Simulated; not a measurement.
Reactions of C2H7NOSi (`CN1C[SiH]1O`).

Computed with an electronic-structure code on PBE0-D4/def2-TZVP structures; ΔE is electronic, products minus reactants. CCSD(T)/CBS adds triple-zeta CCSD(T) − MP2 to the extrapolated MP2 energy (def2 sets, frozen cores). This one scheme is used for every species, atoms too. For atomizations the MP2-based limit and the directly extrapolated one differ by several kJ/mol either way, and by 10 to 25 for some Ge, Se and Sn compounds, so smaller differences from it don't rank the levels. Functionals use def2-TZVPP. B3LYP here is the variant with VWN-RPA as its local correlation; programs differ in this. Open shells (•) are unrestricted, without spin–orbit coupling. Spin–orbit coupling would lower the free atoms: a little for C, O, Si. Elements past krypton have def2 core potentials. Bonds to W are less sure, by a few kJ/mol each and by 10 to 20 or more in all where they break to atoms, as the def2 sets lack core-valence functions. One conformer a species, not always the lowest.

```json
{"reaction": "`CN1C[SiH]1O` + H₂ → `CN1C[SiH2]1` + H₂O", "CCSD(T)/CBS(def2) (kcal/mol)": "20.7"}
{"reaction": "`CN1C[SiH]1O` + `[O]=[W]([OH])([Cl])([Cl])[Cl]` → `C[O][W](=[O])([Cl])([Cl])[Cl]` + `O[SiH]1CN1`", "CCSD(T)/CBS(def2) (kcal/mol)": "?"}
{"reaction": "`CN1C[SiH]1O` + H–F → `CN1C[SiH]1F` + H₂O", "CCSD(T)/CBS(def2) (kcal/mol)": "-7.9"}
{"reaction": "`CN1C[SiH]1O` + `[NH2][W](=[O])(=[O])[OH]` → `C[O][W]([NH2])(=[O])=[O]` + `O[SiH]1CN1`", "CCSD(T)/CBS(def2) (kcal/mol)": "?"}
{"reaction": "`CN1C[SiH]1O` → `[CH2]` (triplet) + `O[SiH]1CN1`", "CCSD(T)/CBS(def2) (kcal/mol)": "97.9"}
{"reaction": "`CN1C[SiH]1O` → 2 C• + 7 H• + N• + O• + Si•", "CCSD(T)/CBS(def2) (kcal/mol)": "1077.4"}
```

Task: Fill in the missing values. (Best estimate.)

Result: The calculation gave: `CN1C[SiH]1O` + `[O]=[W]([OH])([Cl])([Cl])[Cl]` → `C[O][W](=[O])([Cl])([Cl])[Cl]` + `O[SiH]1CN1`: -0.8 kcal/mol; `CN1C[SiH]1O` + `[NH2][W](=[O])(=[O])[OH]` → `C[O][W]([NH2])(=[O])=[O]` + `O[SiH]1CN1`: +5.5 kcal/mol.

Largest T1 diagnostic: 0.022, for `[NH2][W](=[O])(=[O])[OH]`.

Wall times of runs on species here (2 to 12 atoms): PBE0-D4/def2-TZVPP single point (12 runs), 0.05 to 10 s each on 2 to 4 threads, plus one NVIDIA H100 GPU for one of the runs; PBE0-D4/def2-TZVP vibrational analysis (12 runs), 0.15 s to 2.9 min each on 2 to 4 threads, plus one NVIDIA H100 GPU for one of the runs. They ran on various AMD EPYC, Arm Neoverse and Intel Xeon processors (where recorded). Some hosts and some GPUs were shared with other jobs. The program was a development build.
